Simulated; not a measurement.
An input meant for C₁₀H₂₄Cu₂N₆⁺, that is Cu2(guanMe)2 with one electron fewer (charge 1, doublet; atoms displaced at random, 0.08 Å in each coordinate).

```yaml
crystal:
  periodic: [false, false, false]
  atoms:
    - {symbol: Cu, position_ang: [-0.933340, -0.697134, 0.392572]}
    - {symbol: N, position_ang: [-0.539182, -0.443451, 2.041629]}
    - {symbol: C, position_ang: [-0.784878, -1.247121, 3.196070]}
    - {symbol: C, position_ang: [0.110827, 0.792381, 2.225849]}
    - {symbol: N, position_ang: [0.132724, 1.168408, 3.520542]}
    - {symbol: C, position_ang: [1.398651, 1.726306, 4.337220]}
    - {symbol: C, position_ang: [-1.284489, 1.284718, 4.457509]}
    - {symbol: N, position_ang: [0.630905, 1.405979, 1.390015]}
    - {symbol: C, position_ang: [1.031990, 2.794559, 1.659642]}
    - {symbol: Cu, position_ang: [0.856111, 0.714727, -0.263377]}
    - {symbol: N, position_ang: [0.951722, -0.159188, -1.884275]}
    - {symbol: C, position_ang: [2.371047, -0.372900, -2.557448]}
    - {symbol: C, position_ang: [-0.108611, -0.782407, -2.479241]}
    - {symbol: N, position_ang: [-0.198808, -1.279115, -3.649053]}
    - {symbol: C, position_ang: [0.242017, -0.188103, -4.889171]}
    - {symbol: C, position_ang: [-0.762475, -2.357100, -4.105512]}
    - {symbol: N, position_ang: [-1.258519, -0.907988, -1.681812]}
    - {symbol: C, position_ang: [-2.581998, -1.217899, -2.178535]}
    - {symbol: H, position_ang: [-1.916359, -1.474175, 3.505277]}
    - {symbol: H, position_ang: [-0.043456, -1.243390, 4.013808]}
    - {symbol: H, position_ang: [-0.770113, -2.189454, 2.711173]}
    - {symbol: H, position_ang: [1.341199, 2.868795, 4.433463]}
    - {symbol: H, position_ang: [2.182852, 1.404788, 3.610649]}
    - {symbol: H, position_ang: [1.687002, 1.301951, 5.335319]}
    - {symbol: H, position_ang: [-1.157218, 2.216778, 4.866660]}
    - {symbol: H, position_ang: [-1.923878, 1.043721, 3.728017]}
    - {symbol: H, position_ang: [-1.124996, 0.378112, 5.349043]}
    - {symbol: H, position_ang: [0.585290, 3.462078, 0.697501]}
    - {symbol: H, position_ang: [2.091941, 3.159464, 1.982096]}
    - {symbol: H, position_ang: [0.286592, 3.286589, 2.386073]}
    - {symbol: H, position_ang: [2.609862, 0.522194, -3.237870]}
    - {symbol: H, position_ang: [2.246256, -1.258493, -3.090265]}
    - {symbol: H, position_ang: [3.153089, -0.436764, -1.839204]}
    - {symbol: H, position_ang: [-0.530987, -0.245080, -5.654124]}
    - {symbol: H, position_ang: [1.008690, -0.894722, -5.374532]}
    - {symbol: H, position_ang: [0.587882, 0.745436, -4.383706]}
    - {symbol: H, position_ang: [-0.846788, -3.243051, -3.139899]}
    - {symbol: H, position_ang: [-1.521862, -2.534828, -4.650306]}
    - {symbol: H, position_ang: [0.084415, -3.111090, -4.728833]}
    - {symbol: H, position_ang: [-2.755207, -2.314531, -2.088079]}
    - {symbol: H, position_ang: [-3.134318, -0.613369, -1.620478]}
    - {symbol: H, position_ang: [-2.582570, -0.719096, -3.169297]}
basis:
  gaussian: {orbitals: "6-31G*"}
total_charge: 1
magnetization: {spin_polarized: true, initial_magnetization: 1}
hamiltonian: {xc: {name: revPBE}}
charge: 1
output: {forces: true}
```

```sh
$ dft run in.yaml --threads 2 --pin off --events-out ev --progress --plain --max-ram 31744MiB --backend cuda --devices 0, --max-vram 18GiB
```

It prints (some lines left out):

```
Error: YAML parse error: error: line 51 column 1: unknown field `charge`, expected one of crystal, accuracy, basis, kpoints, hamiltonian, magnetization, projection, total_charge, correlation, batch, efield, external_charges, scf, relax, neb, saddle, md, ramp, phonons, dielectric, real_time, elastic, magnetic_configurations, gw, evaluate, workflow, output, checkpoint, execution
49 | magnetization: {spin_polarized: true, initial_magnetization: 1}
50 | hamiltonian: {xc: {name: revPBE}}
51 | charge: 1
52 | output: {forces: true}
```

Q: What is wrong with this run?

A: The input holds a key that doesn't belong there (the charge goes under total_charge). The input was rejected before any iteration.

Cost: the run behind this (42 atoms in its input) lasted 0.05 s of wall time on one NVIDIA H100 GPU, with 2 threads of AMD EPYC 7R13. The host and GPU were shared, and the program was a development build.
